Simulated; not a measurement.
Stretching the B1–I4 bond in BH2I (SMILES BI) (multiplicity 1 held, fragments rigid). Energies count from the point at 2.114 Å.
Geometry at that point (charge 0, multiplicity 1):
```tsv
atom	x (Å)	y (Å)	z (Å)
B	-1.0069	-1.5282	0.2633
H	-0.6251	-2.3051	1.0692
H	-1.9865	-1.6589	-0.3861
I	0.1443	0.2190	-0.0377
```

R- and RO- levels are restricted; in cc, def2 and unpolarised 6-31G sets they are followed outwards from rest. Unrestricted levels (U-) break spin symmetry where that is lower. Active spaces are followed from a long bond inwards. Levels need not reach the same state.

Correlated levels freeze the cores. Filled d and f shells under p-block atoms count as core.

The values were computed with Gaussian orbitals. Values without a source in brackets are computed. In def2 rows elements past Kr take small-core potentials, without spin–orbit coupling.

```tsv
level	energy at R = 6.764 Å (kJ/mol)
R-HF/def2-SVP	640.6
R-MP2/def2-SVP	[?]
U-MP2/def2-SVP	376.9
R-SCS-MP2/def2-SVP	[?]
R-CCSDT/def2-SVP	376.4
R-CCSDT(Q)/def2-SVP	362.3
SC-NEVPT2 on CASSCF(6,4)/def2-SVP	371.8
FIC-NEVPT4(SD) on CASSCF(6,4)/def2-SVP	368.8
FIC-MRCISD+Q on CASSCF(6,4)/def2-SVP	369.4
```

This far out, coupled cluster on a closed-shell reference can end too high or turn over, which is a failure of the method and not the bond's true energy: here R-CCSDT lies above the three multireference values and R-CCSDT(Q) below them.

Problem. Complete the blanks.

Solution. 
- R-MP2/def2-SVP, energy at R = 6.764 Å (kJ/mol): 462.7
- R-SCS-MP2/def2-SVP, energy at R = 6.764 Å (kJ/mol): 417.7

Doubts at one or more of the structures used: a restricted determinant that unrestricted orbitals would lower (R-HF/def2-SVP, R-MP2/def2-SVP, R-SCS-MP2/def2-SVP, R-CCSDT/def2-SVP, R-CCSDT(Q)/def2-SVP); a spin-contaminated determinant (U-MP2/def2-SVP); other coupled-cluster roots lie near (R-CCSDT/def2-SVP, R-CCSDT(Q)/def2-SVP); T1 above 0.05 (R-CCSDT/def2-SVP, R-CCSDT(Q)/def2-SVP); active orbitals that take no part (SC-NEVPT2 on CASSCF(6,4)/def2-SVP, FIC-NEVPT4(SD) on CASSCF(6,4)/def2-SVP, FIC-MRCISD+Q on CASSCF(6,4)/def2-SVP).
